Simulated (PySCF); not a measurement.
Au(CO)(N(SiH3)2), CH6AuNOSi2 (singlet state).
SMILES: `[O+]#[C-]->[Au][N]([SiH3])[SiH3]`

Method used: PySCF 2.14.0, PBE0-D3(BJ)/def2-SVP geometry optimisation, gas phase, def2 core potentials past Kr.

Masses are those of the commonest isotopes; rigid-rotor values at the optimised geometry. 

**Question.** What are A, B and C (cm⁻¹)?

**Answer.** Ia = 160.63, Ib = 702.95, Ic = 851.87 u·Å²; 505379 MHz·u·Å²/I gives 3146, 718.9 and 593.3 MHz, that is A = 0.10495, B = 0.02398, C = 0.01979 cm⁻¹.

**Question.** Classify the top.

**Answer.** A near-prolate asymmetric top; Ray's κ = -0.902.

**Question.** Is it planar, by Δ = Ic − Ia − Ib?

**Answer.** Not planar: Δ = Ic − Ia − Ib = -11.71 u·Å². For a rigid frame Δ = −2 Σ m c², so Σ m c² = 5.85 u·Å² lies off the ab plane, practically all of it from hydrogen. The atom farthest from that plane is 1.25 Å away.

**Question.** Give the coordinates in the principal-axis frame, origin at the centre of mass.

**Answer.** The sense of each axis is arbitrary; atoms in the order of the calculation.
```csv
atom,mass (u),a (Å),b (Å),c (Å)
Au1,196.967,-0.445,0.001,0.002
C2,12.000,-2.340,0.000,-0.004
O3,15.995,-3.473,0.000,-0.010
N4,14.003,1.537,0.000,0.009
Si5,27.977,2.393,1.519,-0.004
Si6,27.977,2.385,-1.523,-0.004
H7,1.008,3.332,1.630,1.160
H8,1.008,1.421,2.654,0.065
H9,1.008,3.218,1.687,-1.245
H10,1.008,3.255,-1.668,-1.218
H11,1.008,1.403,-2.653,0.003
H12,1.008,3.278,-1.671,1.192
```

**Question.** Predict some low-J microwave lines.

**Answer.** The dipole components are |μa| = 3.21 D, |μb| = 0.00 D, |μc| = 0.00 D. The squared components, which scale the intensities, stand as 1.00 : 0.00 : 0.00 (a : b : c). Some lines, for components of 0.1 D or more:

```
type  branch         J(Ka,Kc)   MHz  lower level (cm⁻¹)
   a       Q  2(1,1) ← 2(1,2)   377               0.208
   a       Q  3(1,2) ← 3(1,3)   754               0.333
   a       Q  4(1,3) ← 4(1,4)  1256               0.499
   a       R  1(0,1) ← 0(0,0)  1312               0.000
   a       R  2(1,2) ← 1(1,1)  2499               0.125
   a       R  2(0,2) ← 1(0,1)  2620               0.044
   a       R  2(1,1) ← 1(1,0)  2750               0.129
   a       R  3(1,3) ← 2(1,2)  3745               0.208
   a       R  3(0,3) ← 2(0,2)  3918               0.131
   a       R  3(2,2) ← 2(2,1)  3937               0.464
   a       R  3(2,1) ← 2(2,0)  3956               0.464
   a       R  3(1,2) ← 2(1,1)  4122               0.221
   a       R  4(1,4) ← 3(1,3)  4988               0.333
   a       R  4(0,4) ← 3(0,3)  5202               0.262
   a       R  4(2,3) ← 3(2,2)  5245               0.595
   a       R  4(3,2) ← 3(3,1)  5258               1.010
   a       R  4(3,1) ← 3(3,0)  5259               1.010
   a       R  4(2,2) ← 3(2,1)  5292               0.596
   a       R  4(1,3) ← 3(1,2)  5490               0.358
```

Whether it is a minimum is left open (no frequencies). Zero-point vibration and centrifugal distortion are left out. A rigid rotor knows nothing of internal rotation, which can split or shift real lines. Quadrupole hyperfine structure (14N) is left out.

Cost: the PBE0-D3(BJ)/def2-SVP geometry optimisation behind this (12 atoms in its input) needed 63 s of wall time on one thread of Arm Neoverse V2, with a peak memory of 0.54 GiB. The host was shared, so the time is rough.
